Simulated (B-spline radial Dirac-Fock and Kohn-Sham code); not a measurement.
## Two-hole binding energies of Ds⁷⁰⁺

System: the Ds⁷⁰⁺ ion in the configuration [Kr] 4d4 (predicted ground configuration).

The run's input, task.json:

```json
{"items": [{
  "Z": 110,
  "q": 70,
  "cfg": [[1, 0, 2], [2, 0, 2], [2, 1, 6], [3, 0, 2], [3, 1, 6], [3, 2, 10], [4, 0, 2], [4, 1, 6], [4, 2, 4]],
  "A": 282,
  "rrms": 6.0522,
  "do": ["binding", "quiet", "double"]
}]}
```

Launch: `python xray_run.py task.json out`

Level of theory: Dirac-Fock (average of configuration) total-energy differences with a finite nucleus, the Breit interaction including its frequency dependence, and self-energy and vacuum-polarisation corrections; an atomic code on a B-spline grid. U is the two-hole binding energy less the two single-hole energies, the effective repulsion of the holes after relaxation. Each two-hole energy is an average over J within one jj subconfiguration.

| holes | E(a) (eV) | E(b) (eV) | E(ab) (eV) | U (eV) |
| --- | --- | --- | --- | --- |
| 1s⁻² | 186211.7 | 186211.7 | 375485.0 | 3061.7 |
| 1s⁻¹ 2p3/2⁻¹ | 186211.7 | 30583.7 | 217452.2 | 656.8 |
| 2s⁻² | 41319.7 | 41319.7 | 83189.5 | 550.1 |
| 2s⁻¹ 2p1/2⁻¹ | 41319.7 | 40253.9 | 82119.4 | 545.7 |
| 2s⁻¹ 2p3/2⁻¹ | 41319.7 | 30583.7 | 72356.9 | 453.5 |
| 2p3/2⁻² | 30583.7 | 30583.7 | 61648.5 | 481.1 |
| 2p1/2⁻¹ 3s⁻¹ | 40253.9 | 14236.6 | 54764.1 | 273.6 |
| 2p1/2⁻¹ 3p3/2⁻¹ | 40253.9 | 11337.3 | 51842.7 | 251.4 |
| 2s⁻¹ 3d5/2⁻¹ | 41319.7 | 10197.3 | 51766.8 | 249.8 |
| 2p3/2⁻¹ 3p1/2⁻¹ | 30583.7 | 13750.8 | ? | ? |
| 2p3/2⁻¹ 3d3/2⁻¹ | 30583.7 | 10620.4 | 41468.8 | 264.8 |
| 2p3/2⁻¹ 3d5/2⁻¹ | 30583.7 | 10197.3 | 41026.4 | 245.3 |
| 3p1/2⁻² | 13750.8 | 13750.8 | 27728.2 | 226.5 |
| 3d3/2⁻¹ 3d5/2⁻¹ | 10620.4 | 10197.3 | 21024.0 | 206.3 |

Question: Give the missing two-hole energy and U.

Answer: E(ab) = 44612.3 eV and U = 277.8 eV.

Values without a named source are computed, but for edge energies of neutral atoms, which are taken from tables.
